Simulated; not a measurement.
Consider the redistribution: `C=NB(F)Br` + `N[SiH](F)Cl` → `FB(F)Br` + `C=N[SiH](N)Cl`.

Computed with an electronic-structure code on PBE0-D4/def2-TZVP structures; ΔE is electronic, products minus reactants. CCSD(T)/CBS is the MP2 limit (def2-TZVPP, def2-QZVPP) plus CCSD(T) − MP2 in def2-TZVPP, frozen cores. DFT in def2-TZVPP. HSE06 is defined as in plane-wave codes. For Br outer-core shells are correlated without core-valence functions, which leaves a few kJ/mol of doubt a bond. Scalar relativity is left out up to krypton. Each species was taken in one conformer, which may not be the lowest.

| level | ΔE (kcal/mol) |
| --- | --- |
| LDA (SPW92) | 10.5 |
| PBE-D4 | 9.5 |
| B97M-V | 8.6 |
| HSE06-D4 | 9.0 |
| PBE-QIDH | 8.4 |
| PBE | 10.1 |
| HF/def2-TZVPP | 8.0 |
| CCSD/CBS(def2) | 8.8 |

Q: What does CCSD(T)/CBS give? (An estimate is asked.)

A: The calculation gave: +8.6 kcal/mol. The listed levels differ from it by 1.9, 0.9, 0.0, 0.4, -0.2, 1.5, -0.6, 0.2 kcal/mol.

Largest T1 diagnostic among the species: 0.012.

Leaving LDA and LC-ωPBE aside and taking each functional with its dispersion term where it has one, the values, not all of them listed here, spread over 1.4 kcal/mol, from PBE-QIDH to BLYP-D4. At CCSD(T), def2-SVP lies −2.5 kcal/mol from the extrapolated value and def2-TZVPP −0.9 kcal/mol. The D4 term adds −0.9 kcal/mol with B3LYP and −0.5 kcal/mol with PBE0; it sums over pairs of atoms, weighted by their polarisabilities, and B3LYP, whose exchange is more repulsive, gets the larger term.

B3LYP here is the variant with VWN-RPA as its local correlation; programs differ in this.

CCSD(T)/CBS has its own doubt, a few kJ/mol and more with outer-core shells, so smaller differences from it don't rank the levels.

Wall times of runs on species here (4 to 10 atoms): BLYP-D4/def2-TZVPP single point (4 runs), 1.3 to 3.7 s each; PBE-D4/def2-TZVPP single point (4 runs), 1.4 to 4.1 s each; CCSD(T)/def2-SVP single point (4 runs), 1.4 to 5.5 s each; B97M-V/def2-TZVPP single point (4 runs), 4.3 to 13 s each; PBE0-D4/def2-TZVP relaxation (4 runs), 11 to 86 s each; PBE0-D4/def2-TZVP vibrational analysis (4 runs), 24 s to 2.3 min each. They ran on 2 to 4 threads of various Arm Neoverse processors (where recorded). Some hosts were shared with other jobs. The program was a development build.
